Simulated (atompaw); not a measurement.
**berkelium (Bk) PAW (atompaw): all-electron and pseudo phase curves**

atompaw 4.2.0.5 input, output lines left out:

```
Bk 97
GGA-PBESOL scalarrelativistic loggrid 2001 logderivrange -6 5 276
7 7 6 5 0 0
7 0 1.75
7 1 0.25
6 2 0
5 3 9
0 0 0
c
c
c
c
c
v
v
c
c
c
c
v
v
c
c
c
v
c
v
3
3.00 2.35 2.85 2.55
n
n
y
0.25
n
y
1
n
custom polynom vanderbiltortho sinc
4 -0.5 ultrasoft
2.25
2.50
2.95
2.50
3.00
3.00
1.70
1.70
```

The phase is arctan(r·u′/u) with u = r·R(r), unwrapped; energies in Ry, scanned from -6 to 5 Ry. A pole is an energy at which the radial function vanishes at the test radius. The pseudo phase is shifted by a multiple of π to meet the all-electron one at the reference energy, and phase errors are pseudo minus all-electron; the curves can meet again beyond the range given. Levels narrower than the energy grid can be missing from the lists of poles.

For each channel, where are the poles, and over which energies does the pseudopotential scatter like the atom?

```csv
channel,radius (bohr),reference energy (Ry),"poles, all-electron","poles, pseudo",unbroken range about the reference energy with phases within 0.05 rad,phase error 1 Ry above the reference energy (rad)
s,3.01,-0.31,"-4.01, 2.05","-4.01, 1.98",below 3.6,-0.003
p,3.01,-0.08,"-1.62, 3.89","-1.62, 3.24",below 1.0,-0.034
d,3.01,-0.09,0.87,0.87,below 3.0,-0.000
f,3.01,-0.30,"-0.24, 3.82","-0.24, 3.76",the whole range,-0.000
```

Phases in the p channel:

```
E (Ry)  all-electron  pseudo
 -6.00         1.426   1.426
 -5.52         1.419   1.418
 -5.04         1.410   1.409
 -4.56         1.399   1.399
 -4.08         1.386   1.385
 -3.60         1.368   1.367
 -3.12         1.341   1.340
 -2.64         1.292   1.291
 -2.16         1.108   1.107
 -1.68        -1.506  -1.506
 -1.20        -1.733  -1.734
 -0.72        -1.818  -1.818
 -0.24        -1.909  -1.909
  0.24        -2.067  -2.067
  0.72        -2.464  -2.476
  1.20        -3.531  -3.598
  1.68        -4.239  -4.290
  2.16        -4.474  -4.516
  2.64        -4.582  -4.625
  3.12        -4.645  -4.697
  3.60        -4.690  -4.759
  4.08        -4.726  -4.829
  4.56        -4.758  -4.942
```

Timing: the atompaw run behind this needed 30 s of wall time on one thread (processor not recorded).
